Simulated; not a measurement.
Al(OMe2)H3 (C2H9AlO): single points at one geometry.

```yaml
crystal:
  periodic: [false, false, false]
  atoms:
    - {symbol: Al, position_ang: [0.201228, -0.348313, -1.803548]}
    - {symbol: O, position_ang: [0.118007, -0.199717, 0.192866]}
    - {symbol: C, position_ang: [-1.106648, -0.470152, 0.856727]}
    - {symbol: C, position_ang: [0.942002, 0.755074, 0.843278]}
    - {symbol: H, position_ang: [-1.627991, -1.238691, 0.272842]}
    - {symbol: H, position_ang: [-1.724842, 0.441062, 0.913027]}
    - {symbol: H, position_ang: [-0.901022, -0.847507, 1.870599]}
    - {symbol: H, position_ang: [0.433234, 1.731759, 0.896429]}
    - {symbol: H, position_ang: [1.185454, 0.402465, 1.857664]}
    - {symbol: H, position_ang: [1.861246, 0.845506, 0.251381]}
    - {symbol: H, position_ang: [1.795984, -0.351778, -1.971219]}
    - {symbol: H, position_ang: [-0.568797, 1.003319, -2.212209]}
    - {symbol: H, position_ang: [-0.607865, -1.723027, -1.967827]}
basis:
  gaussian: {orbitals: def2-TZVP, initial_orbitals: start.molden}
hamiltonian: {xc: {name: wB97X-V}}
scf: {omitted_lower_state_checks: [starts]}
output: {orbitals: {seedname: orbitals}}
```

The file start.molden holds the orbitals of an earlier run on this structure, at another level or in another basis.

```sh
$ dft run in.yaml --threads 4 --pin off --events-out ev --progress --plain --max-ram 3916MiB
```

Shortened log:

```
Functional definition: wB97X-V
1166 factors; their error is unknown
357 factors; integrals over basis functions are off by at most 1.4e-5 eV
mean field evaluation 1: about -10863.7439 eV, gradient 7.7e0 eV
mean field evaluation 2: about -10863.7862 eV, gradient 7.3e-2 eV
mean field evaluation 4: about -10863.7852 eV, gradient 1.9e-4 eV
mean field -10863.78522297 eV, -399.2367432059 hartree, gradient 2.6e-5 eV, S^2 0.000000; 0 other end points of the search recorded, 0 dependent functions left out
reference -10863.78522052 eV, -399.2367431161 hartree; 21, 21 occupied and 163, 163 virtual orbitals, 1166 factors
Total energy: -10863.78522052 eV, -399.2367431161 hartree
Checks for a lower state left out: starts
```

It took 9.5 s on 4 threads of Arm Neoverse N1 on a shared host.

First input, but with `hamiltonian: {xc: lda}` (abridged; 1.5 s):

```
Functional definition: SPW92
mean field -10800.81215807 eV, -396.9225257555 hartree, gradient 2.1e-5 eV, S^2 0.000000
Total energy: -10800.81220573 eV, -396.9225275071 hartree
Checks for a lower state left out: starts
```

First input, but with `hamiltonian: {xc: r2scan, dispersion: d4}`, `output: {forces: true, orbitals: {seedname: orbitals}}` (abridged; 6 s):

```
Functional definition: r2SCAN
mean field -10862.79780397 eV, -399.2004562272 hartree, gradient 1.5e-5 eV, S^2 0.000000
Total energy: -10862.85613236 eV, -399.2025997559 hartree
Atom 0 force    -0.025872     0.043309     0.125551 eV/Å
Atom 1 force     0.199495    -0.341634    -0.621709 eV/Å
Atom 2 force    -0.623906    -0.107654     0.340011 eV/Å
Atom 3 force     0.393719     0.500468     0.333631 eV/Å
Atom 4 force     0.166125     0.211511     0.132145 eV/Å
Atom 5 force     0.164028    -0.195486    -0.018096 eV/Å
Atom 6 force    -0.021507     0.105913    -0.234039 eV/Å
Atom 7 force     0.094731    -0.237922    -0.016905 eV/Å
Atom 8 force    -0.084954     0.066844    -0.233910 eV/Å
Atom 9 force    -0.262567    -0.044947     0.133945 eV/Å
Atom 10 force    -0.076612    -0.000318     0.017505 eV/Å
Atom 11 force     0.036555    -0.065244     0.025224 eV/Å
Atom 12 force     0.040765     0.065162     0.016647 eV/Å
Dipole moment:    -0.110585     0.189587     1.038234 e Å
Checks for a lower state left out: starts
```

As the first input, with `gaussian: {orbitals: def2-TZVPP, initial_orbitals: start.molden}`, `correlation: {method: ccsd_t}` and without the key `hamiltonian` (abridged; 9.8 min):

```
Functional definition: HF
mean field -10824.86965171 eV, -397.8066223402 hartree, gradient 2.8e-6 eV, S^2 0.000000
8 core orbitals not correlated: weight in the atoms' cores, before any rotation towards them, 1.000 or more for the frozen orbitals, at most 0.000 for the correlated occupied ones
second order -18.99390353 eV of doubles, -0.00000000 eV of singles
cycle   1  -19.79144432 eV  change   -8.0e-1 eV  update   9.3e-2
cycle   2  -20.34817904 eV  change   -5.6e-1 eV  update   2.7e-2
cycle   3  -20.43674506 eV  change   -8.9e-2 eV  update   1.2e-2
cycle   4  -20.43021366 eV  change    6.5e-3 eV  update   2.5e-3
cycle   5  -20.43082230 eV  change   -6.1e-4 eV  update   9.9e-4
cycle   6  -20.43103227 eV  change   -2.1e-4 eV  update   2.6e-4
cycle   7  -20.43087455 eV  change    1.6e-4 eV  update   8.5e-5
cycle   8  -20.43086440 eV  change    1.0e-5 eV  update   2.8e-5
perturbative correction -0.67519303 eV, -0.0248128863 hartree
Total energy: -10845.97570914 eV, -398.5822556446 hartree
Checks for a lower state left out: starts
```

First input, but with `gaussian: {orbitals: STO-3G}`, `hamiltonian: {xc: hf}` (abridged; 0.2 s):

```
Functional definition: HF
mean field -10691.15444887 eV, -392.8926792711 hartree, gradient 7.3e-5 eV, S^2 0.000000
Total energy: -10691.15444887 eV, -392.8926792711 hartree
Checks for a lower state left out: starts
```

The first input with `hamiltonian: {xc: {name: BLYP}, dispersion: d4}` (abridged; 2.4 s):

```
Functional definition: BLYP
mean field -10864.20902477 eV, -399.2523176350 hartree, gradient 2.3e-5 eV, S^2 0.000000
Total energy: -10864.71170777 eV, -399.2707908943 hartree
Checks for a lower state left out: starts
```

The first input with `hamiltonian: {xc: pbe0, dispersion: d4}` (abridged; 3.1 s):

```
Functional definition: PBE0
mean field -10857.84356683 eV, -399.0183913704 hartree, gradient 1.7e-5 eV, S^2 0.000000
Total energy: -10858.03570204 eV, -399.0254522089 hartree
Checks for a lower state left out: starts
```

Geometry: PBE0-D4/def2-SVP.

Correlated methods freeze 8 core orbitals.
